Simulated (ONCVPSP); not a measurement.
## thulium: ONCV pseudisation with PBE, scalar-relativistic reference atom.

- Element: thulium (Tm)
- Generator: ONCVPSP 4.0.1
- Type: optimised norm-conserving Vanderbilt (ONCV)
- Functional: PBE
- Relativity: scalar-relativistic
- Frozen core: [Kr] 4d10 5s2
- Valence charge: 21
- Reference configuration: 4f13 5p6 6s2
- Partial waves: 6s: rc 3.60 bohr, ncon 3, nbas 5, qcut 2.1 1/bohr, 2 projectors, debl 2.8 Ha; 5p: rc 1.90 bohr, ncon 4, nbas 8, qcut 8.7 1/bohr, 2 projectors, debl 1.3 Ha; d scattering state at 0.07 Ha: rc 2.95 bohr, ncon 4, nbas 8, qcut 3.7 1/bohr, 2 projectors, debl 2.1 Ha; 4f: rc 1.10 bohr, ncon 4, nbas 8, qcut 14.4 1/bohr, 1 projector
- Local potential: polynomial inside 0.80 bohr (lpopt 5, dvloc0 3 Ha)
- Core correction: Teter function fitted to the true core (icmod 2), fcfact 0.6

All-electron outer shells of the reference configuration (PBE, scalar-relativistic, ld1.x):

```json
{"shell": "5p", "level (eV)": "-26.90", "outermost node (bohr)": "0.63", "outermost maximum (bohr)": "1.26"}
{"shell": "6s", "level (eV)": "-3.87", "outermost node (bohr)": "1.49", "outermost maximum (bohr)": "3.33"}
{"shell": "4f", "level (eV)": "-3.09", "outermost node (bohr)": "–", "outermost maximum (bohr)": "0.50"}
```

Question: Does this generation succeed?

Answer: No. ONCVPSP 4.0.1 stopped with "test_data: must have ncon+3 <= nbas <= ncon+5, l= 0": the input breaks a rule of the program on the basis size: nbas must lie between ncon + 3 and ncon + 5.

The ONCVPSP run behind this lasted 0.01 s of wall time on one thread (processor not recorded).
